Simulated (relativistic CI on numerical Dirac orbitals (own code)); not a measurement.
**Sensitivity of the levels of Rf36+ to α and to the nuclear radius**

Method of calculation: Dirac-Coulomb-Breit CI, KLI orbitals optimised for each configuration, derivatives by finite differences, unscaled Slater integrals, QED left out (own radial code, finite nucleus).

Configuration list (outside the closed core [Kr] 4d10 4f14): 5s2.5p6, 5s2.5p5.5d, 5s2.5p5.5f, 5s.5p6.5d, 5s.5p6.5f, 5p6.5d2, 5p5.5d3, 5p5.5d2.5f. Double excitations out of closed p, d and f shells are left out; levels of such configurations are missing from the list, as are those of other unlisted configurations, and high levels can miss mixing partners.

With x = (α/α₀)² − 1 an excitation energy changes as ω = ω₀ + qx; K = 2q/ω₀ is the relative enhancement. Terms are leading LS components, so labels can repeat. The field-shift factor is F = δν/δ⟨r²⟩ for the transition from the lowest level.

Lowest level 5s2.5p6 1S_0.

| Level | ω₀ (cm⁻¹) | q (cm⁻¹) | F (GHz/fm²) |
| --- | --- | --- | --- |
| 5s2.5p5.5d 3P°_0 | 1089357 | 67400 | 112 |
| 5s2.5p5.5d 3P°_1 | 1123493 | 77030 | 115 |
| 5s2.5p5.5d 3F°_3 | 1138444 | 69800 | 108 |
| 5s2.5p5.5d 3D°_2 | 1146630 | 69700 | 112 |
| 5s2.5p5.5d 3F°_4 | 1327973 | 288000 | 149 |
| 5s2.5p5.5d 1D°_2 | 1343860 | 287800 | 157 |
| 5s2.5p5.5d 3D°_3 | 1377367 | 286300 | 161 |
| 5s2.5p5.5d 1P°_1 | 1495554 | 305000 | 129 |
| 5s2.5p5.5d 3F°_2 | 2374068 | 2.05e+06 | -2130 |
| 5s2.5p5.5d 1P°_1 | 2489730 | 2.003e+06 | -2050 |
| 5s2.5p5.5d 3P°_2 | 2592461 | 2.271e+06 | -2070 |
| 5s2.5p5.5d 3F°_3 | 2606710 | 2.266e+06 | -2070 |
| 5s2.5p5.5f 3D_1 | 2759561 | 370600 | -296 |

At this charge energies of transitions that change n are usually good to better than 1 %, and those within a shell (Δn = 0) to a few per cent.

Q: Which transition from the lowest level has the largest |K|?

A: 5s2.5p5.5d 3P°_2 at 2592461 cm⁻¹, K = 1.75.
